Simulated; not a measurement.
Reactions of C₅H₉B (`CBCC#CC`).

Isolated molecules relaxed with PBE0-D4/def2-TZVP; ΔE leaves out vibrations. CCSD(T)/CBS is the MP2 limit (def2-TZVPP, def2-QZVPP) plus CCSD(T) − MP2 in def2-TZVPP, frozen cores. This one scheme is used for every species. Functionals use def2-TZVPP. For Ge outer-core shells are correlated without core-valence functions, which leaves a few kJ/mol of doubt a bond. Scalar relativity is left out up to krypton. One conformer a species, not always the lowest.

| reaction | MP2/CBS(def2) (eV) | PBE0-D4 (eV) | ωB97M-V (eV) | CCSD(T)/CBS(def2) (eV) |
| --- | --- | --- | --- | --- |
| `CBCC#CC` + `F[CH2][AlH2]` → `CB[CH](F)[AlH2]` + `CC#CC` | -0.28 | -0.39 | -0.35 | -0.31 |
| `CBCC#CC` + H₂ → `C#CC` + `CBC` | -0.35 | -0.38 | -0.47 | -0.46 |
| `CBCC#CC` + NH₃ → `CBN` + `CC#CC` | -1.33 | -1.37 | -1.42 | -1.38 |
| `CBCC#CC` + CH₃OH → `CBCOC` + `C#CC` | 0.70 | 0.64 | 0.53 | 0.58 |
| `CBCC#CC` + `CCS` → `CBSCC` + `CC#CC` | -0.99 | -1.00 | -0.98 | -1.00 |
| `CBCC#CC` + CH₃SH → `CBCSC` + `C#CC` | 0.21 | 0.27 | 0.18 | 0.17 |
| `CBCC#CC` + `NCS` → `CBSCN` + `CC#CC` | -1.14 | -1.17 | -1.14 | -1.15 |
| `CBCC#CC` + `[SH][GeH3]` → `CB[S][GeH3]` + `CC#CC` | -0.94 | -0.93 | -0.92 | -0.95 |
| `CBCC#CC` + PH₃ → `CBP` + `CC#CC` | -0.19 | -0.25 | -0.20 | -0.24 |

Largest T1 diagnostic: 0.015, for `CBP`.

Wall-clock times of runs on species here (2 to 15 atoms): PBE0-D4/def2-TZVPP single point (21 runs), 0.05 to 4.4 s each; PBE0-D4/def2-TZVP vibrational analysis (15 runs), 0.15 s to 3.9 min each. They ran on 2 to 4 threads of various AMD EPYC, Arm Neoverse and Intel Xeon processors (where recorded). Some hosts were shared, and the program was a development build.
